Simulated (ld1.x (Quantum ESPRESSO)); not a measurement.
## Scattering properties, TM potential for francium

Fr (Z = 87), norm-conserving Troullier–Martins (Kleinman–Bylander form), made with ld1.x (Quantum ESPRESSO) 7.5 (PBE, scalar-relativistic). Core [Rn], reference 7s1 7p0. Waves: 7s (bound): rc 3.35 bohr; 7p (bound, empty): rc 4.20 bohr; 6d channel at 0.1 Ry: rc 3.55 bohr. Local part: all-electron potential smoothed inside 3.55 bohr (lloc = -2). Core correction: Bessel-smoothed model core inside 2.95 bohr.

The phase is arctan(r·u′/u) with u = r·R(r), unwrapped; energies in Ry, scanned from -2 to 5 Ry. A pole is an energy at which the radial function vanishes at the test radius. The pseudo phase is shifted by a multiple of π to meet the all-electron one at the reference energy, and phase errors are pseudo minus all-electron; the curves can meet again beyond the range given. Levels narrower than the energy grid can be missing from the lists of poles.

```json
{"channel": "s", "radius (bohr)": "4.55", "reference energy (Ry)": "-0.16", "poles, all-electron": "0.68, 3.85", "poles, pseudo": "0.13, 0.94, 3.75", "unbroken range about the reference energy with phases within 0.05 rad": "below 0.0", "phase error 1 Ry above the reference energy (rad)": "-3.076"}
{"channel": "p", "radius (bohr)": "4.55", "reference energy (Ry)": "-0.04", "poles, all-electron": "-0.85, 1.45, 4.90", "poles, pseudo": "0.27, 3.12", "unbroken range about the reference energy with phases within 0.05 rad": "-0.5 to 0.1", "phase error 1 Ry above the reference energy (rad)": "-2.259"}
{"channel": "d", "radius (bohr)": "4.55", "reference energy (Ry)": "0.10", "poles, all-electron": "0.43, 2.79", "poles, pseudo": "0.43, 2.77", "unbroken range about the reference energy with phases within 0.05 rad": "below 4.0", "phase error 1 Ry above the reference energy (rad)": "-0.001"}
```

Phases in the p channel:

```json
{"E (Ry)": "-2.00", "all-electron": "1.402", "pseudo": "-1.731"}
{"E (Ry)": "-1.76", "all-electron": "1.387", "pseudo": "-1.742"}
{"E (Ry)": "-1.52", "all-electron": "1.366", "pseudo": "-1.754"}
{"E (Ry)": "-1.28", "all-electron": "1.331", "pseudo": "-1.770"}
{"E (Ry)": "-1.04", "all-electron": "1.203", "pseudo": "-1.790"}
{"E (Ry)": "-0.80", "all-electron": "-1.676", "pseudo": "-1.816"}
{"E (Ry)": "-0.56", "all-electron": "-1.803", "pseudo": "-1.853"}
{"E (Ry)": "-0.32", "all-electron": "-1.889", "pseudo": "-1.912"}
{"E (Ry)": "-0.08", "all-electron": "-2.030", "pseudo": "-2.031"}
{"E (Ry)": "0.16", "all-electron": "-2.409", "pseudo": "-2.889"}
{"E (Ry)": "0.40", "all-electron": "-3.597", "pseudo": "-5.081"}
{"E (Ry)": "0.64", "all-electron": "-4.321", "pseudo": "-5.574"}
{"E (Ry)": "0.88", "all-electron": "-4.535", "pseudo": "-6.537"}
{"E (Ry)": "1.12", "all-electron": "-4.634", "pseudo": "-7.241"}
{"E (Ry)": "1.36", "all-electron": "-4.694", "pseudo": "-7.507"}
{"E (Ry)": "1.60", "all-electron": "-4.740", "pseudo": "-7.630"}
{"E (Ry)": "1.84", "all-electron": "-4.782", "pseudo": "-7.702"}
{"E (Ry)": "2.08", "all-electron": "-4.828", "pseudo": "-7.748"}
{"E (Ry)": "2.32", "all-electron": "-4.891", "pseudo": "-7.782"}
{"E (Ry)": "2.56", "all-electron": "-5.001", "pseudo": "-7.808"}
{"E (Ry)": "2.80", "all-electron": "-5.292", "pseudo": "-7.830"}
{"E (Ry)": "3.04", "all-electron": "-6.527", "pseudo": "-7.848"}
{"E (Ry)": "3.28", "all-electron": "-7.416", "pseudo": "-7.865"}
{"E (Ry)": "3.52", "all-electron": "-7.626", "pseudo": "-7.881"}
{"E (Ry)": "3.76", "all-electron": "-7.713", "pseudo": "-7.898"}
{"E (Ry)": "4.00", "all-electron": "-7.762", "pseudo": "-7.917"}
{"E (Ry)": "4.24", "all-electron": "-7.795", "pseudo": "-7.938"}
{"E (Ry)": "4.48", "all-electron": "-7.820", "pseudo": "-7.965"}
{"E (Ry)": "4.72", "all-electron": "-7.840", "pseudo": "-8.004"}
{"E (Ry)": "4.96", "all-electron": "-7.858", "pseudo": "-8.072"}
```

Timing: the run behind this took 2.6 s of wall time on one thread (processor not recorded).
